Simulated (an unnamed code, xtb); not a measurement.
Final energies of Al(Et)3 (drawn as C[CH2][Al]([CH2]C)[CH2]C), multiplicity 1 in kcal/mol relative to the start "bond Al1-C16 stretched by 1.4 A", each level at its own relaxed geometry (xtb for GFN2-xTB, else the unnamed code in def2-SVP; the unnamed code runs restricted). A few starts can't show that the lowest structure is among them.

PBE started from a stationary point reached with GFN2-xTB; PBE0 started from a stationary point reached with GFN2-xTB, and so inherits that basin.

The structure taken as zero, at PBE0/def2-SVP:

```xyz
22

Al     0.1345     0.3877    -0.0698
C     -0.8601     0.6510    -1.7577
C     -1.9445    -0.3437    -2.1716
H     -0.0891     0.7183    -2.5520
H     -1.2766     1.6765    -1.7197
H     -2.7564    -0.4007    -1.4282
H     -1.5470    -1.3655    -2.2785
H     -2.4134    -0.0796    -3.1348
C      0.0910    -1.2452     1.0422
C     -0.6531    -2.4891     0.5579
H     -0.3064    -0.9256     2.0270
H      1.1472    -1.4943     1.2657
H     -0.2453    -2.8675    -0.3936
H     -1.7216    -2.2874     0.3812
H     -0.5991    -3.3211     1.2806
C      1.2546     1.8982     0.5401
C      2.1578     1.6744     1.7533
H      0.5671     2.7464     0.7320
H      1.8536     2.2429    -0.3252
H      2.8969     0.8762     1.5740
H      1.5827     1.3714     2.6438
H      2.7267     2.5775     2.0328
```
Charge 0, spin multiplicity 1.

Some of these ends are very flat (a mode under 20 cm⁻¹), so their symmetry is not resolved and earns no star.

```
start                                       ends at PBE0 as  GFN2-xTB   PBE  PBE0
----------------------------------  -----------------------  --------  ----  ----
positions of Al1 and C16 exchanged  CC[C](C)([AlH2])CC (C1)     -30.1  15.4  15.1
bond Al1-C16 stretched by 1.4 A             same bonds (C1)       0.0   0.0   0.0
```

positions of Al1 and C16 exchanged at PBE0: The multiplicity was held at 1; other spin states were not compared, and one may lie lower.
